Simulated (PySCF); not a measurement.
A series of derivatives of [BH3-][n+]1ccccc1

Parent skeleton `[BH3-:1][n+:2]1[cH:3][cH:4][cH:5][cH:6][cH:7]1`; one hydrogen on atom 1 is replaced by X. Hydrogens on one atom are averaged.

How the numbers were obtained: GIAO PBE0/pcSseg-1 shieldings, geometry from PBE0-D3(BJ)/def2-SVP, in PySCF (in vacuum, one conformer, equivalent nuclei averaged, non-relativistic).

Scale: ¹¹B vs BF3·OEt2; NH3 for ¹⁵N; ¹³C, ¹H against TMS (reference shieldings calculated alike).

Parent (X = H): B1 -15.0, N2 296.7, C3/C7 154.4, C4/C6 129.5, C5 142.7, H(B1) 3.19, H(C3)/H(C7) 8.94, H(C4)/H(C6) 7.35, H(C5) 7.77 ppm. Effects are Δδ = δ(X) − δ(H), positive for deshielding.

Known members:
```
   X    B1     N2  C3/C7  C4/C6    C5  H(B1)  H(C3)/H(C7)  H(C4)/H(C6)  H(C5)
 BH2  +9.1   +9.7   -2.4   +0.4  -1.3  +0.58        -0.20        +0.02  -0.03
  CN  -6.5  -18.6   -1.0   +0.9  +2.3  +0.23        +0.21        +0.22  +0.19
SCF3  +4.5   -8.0   -0.4   +0.5  +3.1  +0.70        +0.40        +0.19  +0.21
```

Four more derivatives gave (Δδ, ppm):
```json
{"compound": "1", "B1": "+10.1", "N2": "+1.8", "C3/C7": "-1.3", "C4/C6": "+0.1", "C5": "+0.5", "H(B1)": "-0.16", "H(C3)/H(C7)": "-0.09", "H(C4)/H(C6)": "+0.04", "H(C5)": "+0.04"}
{"compound": "2", "B1": "+16.2", "N2": "-21.8", "C3/C7": "-4.2", "C4/C6": "+0.2", "C5": "-0.9", "H(B1)": "+0.26", "H(C3)/H(C7)": "-0.69", "H(C4)/H(C6)": "+0.17", "H(C5)": "-0.02"}
{"compound": "3", "B1": "+3.4", "N2": "-6.3", "C3/C7": "+0.8", "C4/C6": "+0.6", "C5": "+2.2", "H(B1)": "-0.04", "H(C3)/H(C7)": "-0.03", "H(C4)/H(C6)": "+0.13", "H(C5)": "+0.16"}
{"compound": "4", "B1": "+1.6", "N2": "-14.5", "C3/C7": "+1.2", "C4/C6": "+0.8", "C5": "+2.7", "H(B1)": "+0.41", "H(C3)/H(C7)": "-0.03", "H(C4)/H(C6)": "+0.16", "H(C5)": "+0.19"}
```

**Question.** Their substituents are CF=CF2, CH2CF3, NMe2, cBu. Which is which?

**Answer.** 1: X = cBu ([BH2-](C1CCC1)[n+]1ccccc1); 2: X = NMe2 (CN(C)[BH2-][n+]1ccccc1); 3: X = CH2CF3 (FC(F)(F)C[BH2-][n+]1ccccc1); 4: X = CF=CF2 (FC(F)=C(F)[BH2-][n+]1ccccc1).

Experimental scales use liquid or dissolved standards, which lie at an offset from isolated NH3 (liquid NH3: subtract about 20 ppm). Unscaled 15N shifts of sp2 nitrogen come out 20 to 40 ppm too high even then.

Cost: 8 timed runs behind this (PBE0/pcSseg-1 NMR shielding; inputs of 15 to 25 atoms) took 19 to 79 s of wall time each (median 57 s), on one thread of various Arm Neoverse processors (where recorded). Some hosts were shared, so the times are rough.
